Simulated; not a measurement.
Ligand-field states of Co(OMe)2 (C₂H₆CoO₂) at its r2SCAN-D4/def2-SVP geometry (relaxed as a quartet).

Cartesian coordinates in Å:
```
Co 0.0258 0.0260 0.0149
O 1.2241 -0.5640 -1.0439
C 2.1678 -1.0643 -1.9092
H 1.7520 -1.2066 -2.9272
H 2.5517 -2.0473 -1.5687
H 3.0376 -0.3825 -1.9992
O -1.1805 0.6074 1.0693
C -2.1743 1.0579 1.9054
H -3.0253 0.3481 1.9460
H -2.5751 2.0358 1.5702
H -1.8039 1.1895 2.9423
```

CASSCF(7,5) on the Co 3d shell in def2-SVP, averaged with equal weights over 10 quartets and 12 doublets, then SC-NEVPT2; no spin–orbit coupling. The space holds no ligand orbitals and no second d shell, so covalent complexes are described poorly.

Question: Estimate the states' energies above the lowest.

Answer: 
```json
{"state": "quartet 1", "CASSCF (cm⁻¹)": "0", "NEVPT2 (cm⁻¹)": "0"}
{"state": "quartet 2", "CASSCF (cm⁻¹)": "0", "NEVPT2 (cm⁻¹)": "0"}
{"state": "quartet 3", "CASSCF (cm⁻¹)": "482", "NEVPT2 (cm⁻¹)": "3659"}
{"state": "quartet 4", "CASSCF (cm⁻¹)": "483", "NEVPT2 (cm⁻¹)": "3661"}
{"state": "quartet 5", "CASSCF (cm⁻¹)": "1902", "NEVPT2 (cm⁻¹)": "3382"}
{"state": "quartet 6", "CASSCF (cm⁻¹)": "3136", "NEVPT2 (cm⁻¹)": "5966"}
{"state": "quartet 7", "CASSCF (cm⁻¹)": "3136", "NEVPT2 (cm⁻¹)": "5966"}
{"state": "quartet 8", "CASSCF (cm⁻¹)": "17622", "NEVPT2 (cm⁻¹)": "19440"}
{"state": "quartet 9", "CASSCF (cm⁻¹)": "22938", "NEVPT2 (cm⁻¹)": "22751"}
{"state": "quartet 10", "CASSCF (cm⁻¹)": "22938", "NEVPT2 (cm⁻¹)": "22752"}
{"state": "doublet 1", "CASSCF (cm⁻¹)": "17113", "NEVPT2 (cm⁻¹)": "15463"}
{"state": "doublet 2", "CASSCF (cm⁻¹)": "17113", "NEVPT2 (cm⁻¹)": "15465"}
{"state": "doublet 3", "CASSCF (cm⁻¹)": "17378", "NEVPT2 (cm⁻¹)": "17049"}
{"state": "doublet 4", "CASSCF (cm⁻¹)": "18478", "NEVPT2 (cm⁻¹)": "17636"}
{"state": "doublet 5", "CASSCF (cm⁻¹)": "18849", "NEVPT2 (cm⁻¹)": "19724"}
{"state": "doublet 6", "CASSCF (cm⁻¹)": "18849", "NEVPT2 (cm⁻¹)": "19724"}
{"state": "doublet 7", "CASSCF (cm⁻¹)": "18993", "NEVPT2 (cm⁻¹)": "20785"}
{"state": "doublet 8", "CASSCF (cm⁻¹)": "18994", "NEVPT2 (cm⁻¹)": "20782"}
{"state": "doublet 9", "CASSCF (cm⁻¹)": "19544", "NEVPT2 (cm⁻¹)": "18649"}
{"state": "doublet 10", "CASSCF (cm⁻¹)": "19544", "NEVPT2 (cm⁻¹)": "18649"}
{"state": "doublet 11", "CASSCF (cm⁻¹)": "19727", "NEVPT2 (cm⁻¹)": "19701"}
{"state": "doublet 12", "CASSCF (cm⁻¹)": "19727", "NEVPT2 (cm⁻¹)": "19701"}
```
The lowest NEVPT2 state is a quartet. Hardware: 4 threads of AMD EPYC 9R14 on a shared host. Wall time 14 s.
